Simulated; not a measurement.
The numbers below are computed, except where a source is named.
Np30+, 63 electrons, occupied as [Kr] 4d10 4f14 5s2 7f1 (not the ground configuration). Level of theory: scalar-relativistic Kohn-Sham, BLYP, spin-polarised, spherical densities, point nucleus; open shells are filled with parallel spins first (spin-orbit coupling, left out, can overturn this in heavy ions) (a radial shooting solver on a logarithmic mesh with Libxc functionals).

Radial electron density D(r) = 4 pi r^2 rho(r):

```
   r/bohr * D(r) (the largest magnitude, 182, reaches the edge; | marks zero)
0.0005383 |  *
0.0006217 |   *
0.0007237 |    *
0.0008358 |     *
0.0009653 |      *
 0.001124 |       *
 0.001298 |         *
 0.001499 |           *
 0.001745 |             *
 0.002015 |               *
 0.002327 |                  *
 0.002688 |                     *
 0.003129 |                        *
 0.003613 |                            *
 0.004173 |                               *
 0.004858 |                                  *
  0.00561 |                                    *
 0.006479 |                                      *
 0.007543 |                                        *
 0.008711 |                                        *
  0.01006 |                                       *
  0.01171 |                                      *
  0.01353 |                                    *
  0.01562 |                                   *
  0.01819 |                                   *
    0.021 |                                    *
  0.02426 |                                        *
  0.02824 |                                             *
  0.03261 |                                                  *
  0.03766 |                                                     *
  0.04384 |                                                      *
  0.05063 |                                                   *
  0.05848 |                                               *
  0.06753 |                                           *
  0.07862 |                                           *
   0.0908 |                                              *
   0.1049 |                                                  *
   0.1221 |                                                    *
    0.141 |                                               *
   0.1628 |                                        *
   0.1895 |                                 *
   0.2189 |                               *
   0.2528 |                                  *
   0.2943 |                                    *
   0.3399 |                                 *
   0.3925 |                         *
    0.457 |                *
   0.5278 |         *
   0.6095 |    *
   0.7096 | *
   0.8195 |*
   0.9464 *
    1.102 *
    1.272 *
    1.469 *
    1.697 *
    1.976 *
    2.282 *
    2.635 *
    3.068 *
    3.543 *
    4.091 *
```

D(r) has 5 maxima, at r = 0.00837, 0.0418, 0.117, 0.290, 1.98 bohr, and minima at 0.0171, 0.0743, 0.210, 1.41 bohr, inside which lie 1.84, 10.87, 30.50, 62.24 electrons.

The run behind this took 0.34 s of wall time on one thread (processor not recorded).
